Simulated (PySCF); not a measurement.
Molecule: `C/N=C/[BH2-][PH3+]`, C$_{2}$H$_{9}$BNP.

Molfile (atoms numbered from 1):
```
C2H9BNP
     RDKit          3D

 14 13  0  0  0  0  0  0  0  0999 V2000
    2.1805    0.6755   -0.0681 C   0  0  0  0  0  0  0  0  0  0  0  0
    0.8008    0.3223    0.1192 N   0  0  0  0  0  0  0  0  0  0  0  0
    0.4869   -0.7315    0.7704 C   0  0  0  0  0  0  0  0  0  0  0  0
   -1.0495   -1.0997    0.9628 B   0  0  0  0  0  0  0  0  0  0  0  0
   -1.8859    0.3908    0.0218 P   0  0  0  0  0  0  0  0  0  0  0  0
    2.8860   -0.0389    0.4019 H   0  0  0  0  0  0  0  0  0  0  0  0
    2.4110    0.7356   -1.1452 H   0  0  0  0  0  0  0  0  0  0  0  0
    2.3723    1.6794    0.3469 H   0  0  0  0  0  0  0  0  0  0  0  0
    1.2932   -1.3749    1.1921 H   0  0  0  0  0  0  0  0  0  0  0  0
   -1.4706   -1.0470    2.1101 H   0  0  0  0  0  0  0  0  0  0  0  0
   -1.4286   -2.1090    0.3843 H   0  0  0  0  0  0  0  0  0  0  0  0
   -1.6286    0.5410   -1.3571 H   0  0  0  0  0  0  0  0  0  0  0  0
   -1.6624    1.6981    0.5027 H   0  0  0  0  0  0  0  0  0  0  0  0
   -3.3057    0.3579    0.0158 H   0  0  0  0  0  0  0  0  0  0  0  0
  1  2  1  0
  2  3  2  0
  3  4  1  0
  4  5  1  0
  1  6  1  0
  1  7  1  0
  1  8  1  0
  3  9  1  0
  4 10  1  0
  4 11  1  0
  5 12  1  0
  5 13  1  0
  5 14  1  0
M  CHG  2   4  -1   5   1
M  END
```

Geometry PBE0-D3(BJ)/def2-SVP throughout; GIAO in PySCF 2.14.0 with density-fitted response routines, gas phase, one conformer, non-relativistic; equivalent atoms averaged; functional PBE0.

Q: How do the absolute shieldings σ depend on the basis set? (ppm; last column core-seconds on 1 thread of an Arm Neoverse V1, shared host)

A: 
```
    basis set  functions     C3     C1      N2     B4     P5     H9  H6/H7/H8  H12/H13/H14  H10/H11  core-s
       STO-3G         38   85.5  189.7    35.9  148.0  704.3  25.49     30.02        30.19    31.02     3.2
        6-31G         67   14.7  148.1   -73.4  142.1  549.3  23.60     28.92        29.27    29.75     6.4
       6-31G*         92   13.0  143.5   -59.3  141.8  489.1  23.46     28.69        27.94    29.58     8.8
     def2-SVP        119    7.4  143.8   -75.2  140.8  529.1  22.88     28.25        27.40    29.03      12
     pcSseg-1        137  -13.1  131.3  -104.3  134.5  462.0  22.61     28.00        27.19    28.95      13
6-311+G(2d,p)        197   -8.9  134.2   -96.8  135.9  445.3  22.59     28.19        27.13    29.02      28
    def2-TZVP        215  -10.8  133.9  -100.0  136.2  428.4  22.59     28.19        27.08    29.01      29
```

Q: Which nucleus moves most, in ppm?

A: P5 (phosphorus bonded to B, 3 H): from 428.4 ppm with def2-TZVP to 704.3 ppm with STO-3G. The smallest spread is 2.02 ppm, at H6/H7/H8. Proton shifts span only some 12 ppm, so a few tenths of a ppm matter as much there as several ppm in carbon.

Q: Taking the largest basis, def2-TZVP (215 functions), as the yardstick, rank the others by their worst heavy-atom deviation.

A: 6-311+G(2d,p) 16.9 ppm (197 functions), pcSseg-1 33.7 ppm (137 functions), 6-31G* 60.7 ppm (92 functions), def2-SVP 100.7 ppm (119 functions), 6-31G 120.9 ppm (67 functions), STO-3G 275.9 ppm (38 functions).

A small basis that lands close on one nucleus may do so by chance; judge by the trend and by all nuclei.
